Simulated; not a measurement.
## Nudged elastic band run: CH6BFO

The input (input.yaml):

```yaml
crystal:
  periodic: [false, false, false]
  atoms:
    - { symbol: B, position_ang: [-0.060173, -0.083487, -0.019756] }
    - { symbol: O, position_ang: [0.04286, -0.353056, 1.339713] }
    - { symbol: H, position_ang: [-0.837286, -0.579216, 1.708268] }
    - { symbol: H, position_ang: [0.994041, 0.168454, -0.544697] }
    - { symbol: C, position_ang: [-1.419929, -0.150908, -0.797588] }
    - { symbol: H, position_ang: [-2.280332, -0.52301, -0.210361] }
    - { symbol: H, position_ang: [-1.670373, 0.869491, -1.148749] }
    - { symbol: H, position_ang: [-1.32858, -0.767085, -1.710988] }
    - { symbol: F, position_ang: [0.040209, 2.30251, 1.263674] }
    - { symbol: H, position_ang: [0.258563, 1.438507, 1.607883] }
basis:
  gaussian: { orbitals: "6-31G*" }
hamiltonian:
  xc: pbe
  dispersion: d4
neb:
  order_check: false
  images: 9
  f_tol: 0.03
  max_iterations: 24
  final_atoms:
    - { symbol: B, position_ang: [0.00372701, 0.45211892, -0.11680907] }
    - { symbol: O, position_ang: [-0.16961563, -0.0603908, 1.62520582] }
    - { symbol: H, position_ang: [-1.11309494, 0.13395214, 1.82142635] }
    - { symbol: H, position_ang: [1.04595511, -0.11608271, -0.37900126] }
    - { symbol: C, position_ang: [-1.36213329, -0.05432324, -0.75916874] }
    - { symbol: H, position_ang: [-1.49100982, -1.14775291, -0.67392926] }
    - { symbol: H, position_ang: [-2.26108399, 0.43670016, -0.33479108] }
    - { symbol: H, position_ang: [-1.36867434, 0.17952643, -1.83963248] }
    - { symbol: F, position_ang: [0.13079607, 1.82229818, 0.092146] }
    - { symbol: H, position_ang: [0.32413382, 0.67615382, 2.05195273] }
  initial_path:
    images:
      - { positions_ang: [[-0.060173, -0.083487, -0.019756], [0.04286, -0.353056, 1.339713], [-0.837286, -0.579216, 1.708268], [0.994041, 0.168454, -0.544697], [-1.419929, -0.150908, -0.797588], [-2.280332, -0.52301, -0.210361], [-1.670373, 0.869491, -1.148749], [-1.32858, -0.767085, -1.710988], [0.040209, 2.30251, 1.263674], [0.258563, 1.438507, 1.607883]] }
      - { positions_ang: [[-0.04790731, -0.06706122, -0.01437134], [0.03386044, -0.2736122, 1.42508549], [-0.85206694, -0.50975724, 1.78846048], [1.00178471, 0.13220692, -0.55291887], [-1.41253023, -0.1262028, -0.79707425], [-2.21226996, -0.60916634, -0.27685199], [-1.73450746, 0.86711097, -1.02170952], [-1.29874199, -0.61447258, -1.74597228], [0.04555952, 2.15144954, 1.10657847], [0.21581922, 1.37170494, 1.57617279]] }
      - { positions_ang: [[-0.03564162, -0.05063543, -0.00898667], [0.02486088, -0.19416841, 1.51045798], [-0.86684788, -0.44029848, 1.86865297], [1.00952842, 0.09595984, -0.56114073], [-1.40513147, -0.1014976, -0.79656049], [-2.14420792, -0.69532267, -0.34334298], [-1.79864192, 0.86473094, -0.89467004], [-1.26890398, -0.46186016, -1.78095655], [0.05091003, 2.00038908, 0.94948295], [0.17307545, 1.30490287, 1.54446258]] }
      - { positions_ang: [[-0.02337592, -0.03420965, -0.00360201], [0.01586132, -0.11472461, 1.59583047], [-0.88162882, -0.37083972, 1.94884545], [1.01727213, 0.05971277, -0.5693626], [-1.3977327, -0.07679239, -0.79604674], [-2.07614588, -0.78147901, -0.40983397], [-1.86277637, 0.86235091, -0.76763057], [-1.23906597, -0.30924774, -1.81594083], [0.05626055, 1.84932862, 0.79238742], [0.13033167, 1.23810081, 1.51275237]] }
      - { positions_ang: [[-0.01111023, -0.01778386, 0.00178265], [0.00686176, -0.03528081, 1.68120296], [-0.89640976, -0.30138096, 2.02903793], [1.02501585, 0.02346569, -0.57758446], [-1.39033393, -0.05208719, -0.79553299], [-2.00808385, -0.86763534, -0.47632496], [-1.92691083, 0.85997089, -0.64059109], [-1.20922796, -0.15663532, -1.85092511], [0.06161107, 1.69826815, 0.6352919], [0.08758789, 1.17129875, 1.48104216]] }
      - { positions_ang: [[0.00115546, -0.00135808, 0.00716731], [-0.00213781, 0.04416299, 1.76657545], [-0.9111907, -0.23192219, 2.10923042], [1.03275956, -0.01278139, -0.58580633], [-1.38293516, -0.02738199, -0.79501924], [-1.94002181, -0.95379168, -0.54281595], [-1.99104529, 0.85759086, -0.51355161], [-1.17938995, -0.00402289, -1.88590938], [0.06696158, 1.54720769, 0.47819637], [0.04484411, 1.10449668, 1.44933195]] }
      - { positions_ang: [[0.00166977, 0.08933732, -0.01762796], [-0.03563337, 0.02325223, 1.73830152], [-0.95157155, -0.15874733, 2.0516696], [1.03539867, -0.03344165, -0.54444532], [-1.37877479, -0.03277024, -0.78784914], [-1.85021941, -0.99258392, -0.56903861], [-2.04505303, 0.77341272, -0.4777995], [-1.21724683, 0.03268697, -1.876654], [0.07972848, 1.60222579, 0.4009863], [0.10070205, 1.01882811, 1.56985611]] }
      - { positions_ang: [[0.00218408, 0.18003272, -0.04242324], [-0.06912894, 0.00234147, 1.7100276], [-0.9919524, -0.08557246, 1.99410879], [1.03803778, -0.05410192, -0.5030843], [-1.37461441, -0.03815849, -0.78067904], [-1.76041701, -1.03137617, -0.59526127], [-2.09906077, 0.68923458, -0.4420474], [-1.25510371, 0.06939684, -1.86739862], [0.09249538, 1.65724389, 0.32377622], [0.15656, 0.93315954, 1.69038026]] }
      - { positions_ang: [[0.00269839, 0.27072812, -0.06721852], [-0.1026245, -0.01856929, 1.68175367], [-1.03233324, -0.01239759, 1.93654798], [1.04067689, -0.07476218, -0.46172329], [-1.37045404, -0.04354674, -0.77350894], [-1.67061461, -1.07016841, -0.62148394], [-2.15306851, 0.60505644, -0.40629529], [-1.29296058, 0.1061067, -1.85814324], [0.10526228, 1.71226199, 0.24656615], [0.21241794, 0.84749096, 1.81090442]] }
      - { positions_ang: [[0.0032127, 0.36142352, -0.09201379], [-0.13612007, -0.03948005, 1.65347975], [-1.07271409, 0.06077728, 1.87898716], [1.043316, -0.09542245, -0.42036228], [-1.36629367, -0.04893499, -0.76633884], [-1.58081222, -1.10896066, -0.6477066], [-2.20707625, 0.5208783, -0.37054318], [-1.33081746, 0.14281657, -1.84888786], [0.11802917, 1.76728009, 0.16935607], [0.26827588, 0.76182239, 1.93142857]] }
      - { positions_ang: [[0.00372701, 0.45211892, -0.11680907], [-0.16961563, -0.0603908, 1.62520582], [-1.11309494, 0.13395214, 1.82142635], [1.04595511, -0.11608271, -0.37900126], [-1.36213329, -0.05432324, -0.75916874], [-1.49100982, -1.14775291, -0.67392926], [-2.26108399, 0.43670016, -0.33479108], [-1.36867434, 0.17952643, -1.83963248], [0.13079607, 1.82229818, 0.092146], [0.32413382, 0.67615382, 2.05195273]] }
```

Command:

```bash
$ dft run input.yaml --threads 1 --pin off --max-ram 2048MiB --backend cpu --events-out ev --progress --plain --runs-dir out
```

Output, in part (warnings, iteration lines, the closing report on the highest movable image, with atoms numbered from 0):

```
NEB end point (image 0): max|allowed force component| = 2.877e-2 eV/Å (the criterion of neb.relax_end_points is 1.000e-2)
NEB end point (image 10): max|allowed force component| = 2.379e-2 eV/Å (the criterion of neb.relax_end_points is 1.000e-2)
NEB iter   1: max|band force component| = 4.783e0 eV/Å  barrier→ = 1.6260 eV  barrier← = 2.0308 eV  Δτ_max = 0.2000 Å  (276 SCF iters)
NEB iter   2: max|band force component| = 1.665e0 eV/Å  barrier→ = 0.5031 eV  barrier← = 0.9079 eV  Δτ_max = 0.1772 Å  (269 SCF iters)
NEB iter   3: max|band force component| = 9.466e-1 eV/Å  barrier→ = 0.3688 eV  barrier← = 0.7737 eV  Δτ_max = 0.1254 Å  (252 SCF iters)
NEB iter   4: max|band force component| = 7.160e-1 eV/Å  barrier→ = 0.3465 eV  barrier← = 0.7513 eV  Δτ_max = 0.1121 Å  (256 SCF iters)
NEB iter   5: max|band force component| = 5.141e-1 eV/Å  barrier→ = 0.3409 eV  barrier← = 0.7457 eV  Δτ_max = 0.1994 Å  (254 SCF iters)
NEB iter   6: max|band force component| = 1.151e0 eV/Å  barrier→ = 0.3654 eV  barrier← = 0.7702 eV  Δτ_max = 0.0996 Å  (271 SCF iters)
NEB iter   7: max|band force component| = 2.818e-1 eV/Å  barrier→ = 0.3404 eV  barrier← = 0.7452 eV  CI = image 4  Δτ_max = 0.0835 Å  (258 SCF iters)
NEB iter   8: max|band force component| = 1.128e-1 eV/Å  barrier→ = 0.3390 eV  barrier← = 0.7438 eV  CI = image 4  Δτ_max = 0.1642 Å  (256 SCF iters)
NEB iter   9: max|band force component| = 2.935e-1 eV/Å  barrier→ = 0.3254 eV  barrier← = 0.7302 eV  CI = image 4  Δτ_max = 0.0827 Å  (250 SCF iters)
NEB iter  10: max|band force component| = 4.996e-1 eV/Å  barrier→ = 0.3141 eV  barrier← = 0.7189 eV  CI = image 4  Δτ_max = 0.0414 Å  (255 SCF iters)
NEB iter  11: max|band force component| = 1.793e-1 eV/Å  barrier→ = 0.3080 eV  barrier← = 0.7128 eV  CI = image 4  Δτ_max = 0.0827 Å  (257 SCF iters)
NEB iter  12: max|band force component| = 1.788e-1 eV/Å  barrier→ = 0.2957 eV  barrier← = 0.7005 eV  CI = image 4  Δτ_max = 0.0826 Å  (259 SCF iters)
NEB iter  13: max|band force component| = 1.462e-1 eV/Å  barrier→ = 0.2842 eV  barrier← = 0.6890 eV  CI = image 4  Δτ_max = 0.0827 Å  (257 SCF iters)
NEB iter  14: max|band force component| = 1.420e-1 eV/Å  barrier→ = 0.2744 eV  barrier← = 0.6792 eV  CI = image 4  Δτ_max = 0.0826 Å  (255 SCF iters)
NEB iter  15: max|band force component| = 1.381e-1 eV/Å  barrier→ = 0.2672 eV  barrier← = 0.6721 eV  CI = image 4  Δτ_max = 0.0827 Å  (257 SCF iters)
NEB iter  16: max|band force component| = 1.387e-1 eV/Å  barrier→ = 0.2631 eV  barrier← = 0.6679 eV  CI = image 4  Δτ_max = 0.0824 Å  (256 SCF iters)
NEB iter  17: max|band force component| = 2.030e-1 eV/Å  barrier→ = 0.2621 eV  barrier← = 0.6669 eV  CI = image 4  Δτ_max = 0.0411 Å  (256 SCF iters)
NEB iter  18: max|band force component| = 3.082e-1 eV/Å  barrier→ = 0.2620 eV  barrier← = 0.6668 eV  CI = image 4  Δτ_max = 0.0207 Å  (217 SCF iters)
NEB iter  19: max|band force component| = 7.078e-2 eV/Å  barrier→ = 0.2620 eV  barrier← = 0.6668 eV  CI = image 4  Δτ_max = 0.0413 Å  (214 SCF iters)
NEB iter  20: max|band force component| = 3.350e-2 eV/Å  barrier→ = 0.2620 eV  barrier← = 0.6668 eV  CI = image 4  Δτ_max = 0.0825 Å  (205 SCF iters)
NEB iter  21: max|band force component| = 4.345e-2 eV/Å  barrier→ = 0.2620 eV  barrier← = 0.6668 eV  CI = image 4  Δτ_max = 0.0321 Å  (202 SCF iters)
NEB iter  22: max|band force component| = 1.778e-2 eV/Å  barrier→ = 0.2620 eV  barrier← = 0.6668 eV  CI = image 4  Δτ_max = 0.0000 Å  (425 SCF iters)
Total energy: -6568.04406515 eV, -241.3711674140 hartree
Atom 0 at    -0.024733     0.093315     0.097663 Å, force    -0.000014     0.000100     0.000092 eV/Å
Atom 1 at    -0.122982    -0.028906     1.606943 Å, force     0.000386    -0.000228     0.000140 eV/Å
Atom 2 at    -1.069765    -0.074837     1.859147 Å, force    -0.000224     0.000149    -0.000172 eV/Å
Atom 3 at     1.022145    -0.344725    -0.302671 Å, force    -0.000000     0.000039     0.000082 eV/Å
Atom 4 at    -1.374269    -0.046919    -0.709619 Å, force     0.000162     0.000001    -0.000233 eV/Å
Atom 5 at    -1.649349    -1.114561    -0.801104 Å, force    -0.000023     0.000053     0.000018 eV/Å
Atom 6 at    -2.228881     0.478364    -0.240825 Å, force    -0.000063    -0.000003     0.000011 eV/Å
Atom 7 at    -1.276765     0.339093    -1.738642 Å, force    -0.000150    -0.000027     0.000147 eV/Å
Atom 8 at     0.301056     1.767804     0.373748 Å, force    -0.000024    -0.000097    -0.000073 eV/Å
Atom 9 at     0.162544     1.253574     1.342760 Å, force    -0.000051     0.000015    -0.000013 eV/Å
Dipole moment:    -0.397324     0.006218     0.259396 e Å
```

The run converged. The profile has 2 maxima (images 2, 4) with wells between them (image 3): this band takes more than one step, which may be the mechanism or a detour left from its start path. A vibrational analysis at the climbing image gives one clearly imaginary mode, 581i cm⁻¹: a first-order saddle point. The orbitals stay closed-shell, which can raise the energy where a bond breaks towards radicals; this wasn't checked here.

Final band (atoms are numbered from 1 in the order of the input):

```csv
image,path coordinate (Å),energy (eV),F9–H10 (Å),B1–F9 (Å),O2–H10 (Å)
0,0.00,0.000,0.96,2.71,1.82
1,0.90,0.019,0.96,2.71,1.82
2,1.81,0.029,0.96,2.69,1.82
3,2.71,0.008,0.96,2.57,1.81
4,3.62,0.262,1.11,1.73,1.34
5,3.86,0.085,1.32,1.58,1.13
6,4.10,-0.217,1.59,1.46,1.02
7,4.34,-0.355,1.87,1.41,0.99
8,4.58,-0.393,2.10,1.40,0.99
9,4.82,-0.402,2.21,1.39,0.98
10,5.06,-0.405,2.28,1.39,0.98
```

The run took 13 min on 1 thread of AMD EPYC 7571, on a shared host, peak memory 0.14 GiB.
